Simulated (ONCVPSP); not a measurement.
# Logarithmic derivatives: samarium (Sm), ONCV

ONCVPSP 4.0.1 input, shortened (lines: element, Z, core and valence counts, functional; n l f; lmax; l rc ep ncon nbas qcut; lloc lpopt rc5 dvloc0; l nproj debl; icmod fcfact rcfact), PBEsol, scalar-relativistic:

```
  Sm 62.00    9    4  -116133      upf
    1    0    2.00
    2    0    2.00
    2    1    6.00
    3    0    2.00
    3    1    6.00
    3    2   10.00
    4    0    2.00
    4    1    6.00
    4    2   10.00
    4    3    6.00
    5    0    2.00
    5    1    6.00
    6    0    2.00
    3
    0    2.75    0.00    4    7    5.30
    1    2.45    0.00    3    7    4.40
    2    2.75    0.45    4    7    4.10
    3    0.85    0.00    3    8   20.80
    4    4    0.80    4.00
    0    2    3.30
    1    2    0.60
    2    2    1.50
    3    2    2.30
    3    5.50    1.60
```

In the p channel the program set the typed energies aside and used -0.854, 0.250 Ha. In the d channel the program set the typed energies aside and used 0.050, 1.550 Ha.

The phase is arctan(r·R′/R) of the radial function R(r), unwrapped; energies in Ha, scanned from -3 to 5 Ha. A pole is an energy at which the radial function vanishes at the test radius. The pseudo phase is shifted by a multiple of π to meet the all-electron one at the reference energy, and phase errors are pseudo minus all-electron; the curves can meet again beyond the range given. Levels narrower than the energy grid can be missing from the lists of poles.

| channel | radius (bohr) | reference energy (Ha) | poles, all-electron | poles, pseudo | unbroken range about the reference energy with phases within 0.05 rad | phase error 1 Ha above the reference energy (rad) |
| --- | --- | --- | --- | --- | --- | --- |
| s | 2.79 | -0.13 | -1.54, 1.69 | -1.54, 1.67 | below 2.8 | -0.001 |
| p | 2.49 | -0.85 | -0.58, 3.52 | -0.58, 3.57 | below 0.8 | -0.000 |
| d | 2.79 | 0.05 | 0.47, 3.63 | 0.47, 3.63 | the whole range | +0.000 |
| f | 0.86 | -0.09 | 3.95 | 3.95 | the whole range | +0.000 |

Note: ghosts flagged at negative energy: s at -132.2 eV; GHOST(+) flagged for p at 22.8 eV. A true bound ghost makes a file unfit for plane-wave use.

Phases in the d channel:

```
E (Ha)  all-electron  pseudo
 -2.98         1.395   1.395
 -2.76         1.386   1.386
 -2.54         1.376   1.376
 -2.32         1.364   1.364
 -2.10         1.350   1.350
 -1.88         1.333   1.333
 -1.66         1.312   1.312
 -1.44         1.284   1.284
 -1.22         1.245   1.245
 -1.00         1.187   1.187
 -0.78         1.089   1.089
 -0.56         0.889   0.889
 -0.34         0.329   0.329
 -0.12        -0.775  -0.775
  0.10        -1.290  -1.290
  0.32        -1.490  -1.489
  0.54        -1.605  -1.605
  0.76        -1.698  -1.698
  0.98        -1.801  -1.801
  1.20        -1.957  -1.957
  1.42        -2.290  -2.290
  1.64        -3.171  -3.170
  1.86        -4.020  -4.020
  2.08        -4.331  -4.330
  2.30        -4.468  -4.467
  2.52        -4.545  -4.545
  2.74        -4.596  -4.596
  2.96        -4.633  -4.633
  3.18        -4.663  -4.663
  3.40        -4.689  -4.688
  3.62        -4.712  -4.711
  3.84        -4.734  -4.733
  4.06        -4.756  -4.755
  4.28        -4.781  -4.779
  4.50        -4.809  -4.808
  4.72        -4.846  -4.843
  4.94        -4.898  -4.893
```

The ONCVPSP run behind this took 8.9 s of wall time on one thread (processor not recorded).
